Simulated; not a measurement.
The numbers below are computed, except where a source is named.
Isoelectronic series with 33 electrons, all held in the configuration [Ar] 3d10 4s2 4p3, which need not be the ground one along the series. Level of theory: scalar-relativistic Kohn-Sham, PBE, spin-polarised, spherical densities, finite nucleus; open shells are filled with parallel spins first (spin-orbit coupling, left out, can overturn this in heavy ions); Fermi nuclear charge, rms radius of each element as measured or else 0.836 A^(1/3) + 0.57 fm (a radial shooting solver on a logarithmic mesh with Libxc functionals). Total energies (hartree) and orbital eigenvalues (eV) (* marks an orbital that is empty in some or all of the ions):

ion    E (hartree)   4p down*      4p up    4s down      4s up    3d down
Au46+  -17534.8284  -2448.499  -2464.844  -2659.667  -2676.080  -4446.669
Hg47+  -18057.1427  -2545.815  -2562.450  -2766.948  -2783.647  -4615.597
Tl48+  -18588.8866  -2645.105  -2662.030  -2876.672  -2893.655  -4787.663
Pb49+  -19130.1357  -2746.378  -2763.595  -2988.864  -3006.133  -4962.873
Bi50+  -19681.0446  -2849.644  -2867.154  -3103.563  -3121.117  -5141.230
Po51+  -20241.6905  -2954.913  -2972.715  -3220.797  -3238.634  -5322.739
At52+  -20812.3909  -3062.193  -3080.289  -3340.625  -3358.747  -5507.402
Rn53+  -21392.7304  -3171.498  -3189.888  -3463.010  -3481.416  -5695.233
Fr54+  -21983.6138  -3282.833  -3301.517  -3588.097  -3606.786  -5886.223
Ra55+  -22584.7902  -3396.211  -3415.191  -3715.869  -3734.841  -6080.383
Ac56+  -23196.7281  -3511.641  -3530.916  -3846.416  -3865.671  -6277.714
Th57+  -23818.7817  -3629.139  -3648.710  -3979.664  -3999.201  -6478.233
Pa58+  -24452.4135  -3748.707  -3768.576  -4115.850  -4135.668  -6681.924
U59+   -25096.0843  -3870.368  -3890.535  -4254.766  -4274.864  -6888.820
Np60+  -25752.1555  -3994.119  -4014.585  -4396.793  -4417.170  -7098.891
Pu61+  -26418.3497  -4119.989  -4140.754  -4541.604  -4562.261  -7312.181

Cost: 16 timed runs behind this needed 0.17 to 0.18 s of wall time each (median 0.17 s), on one thread (processor not recorded).
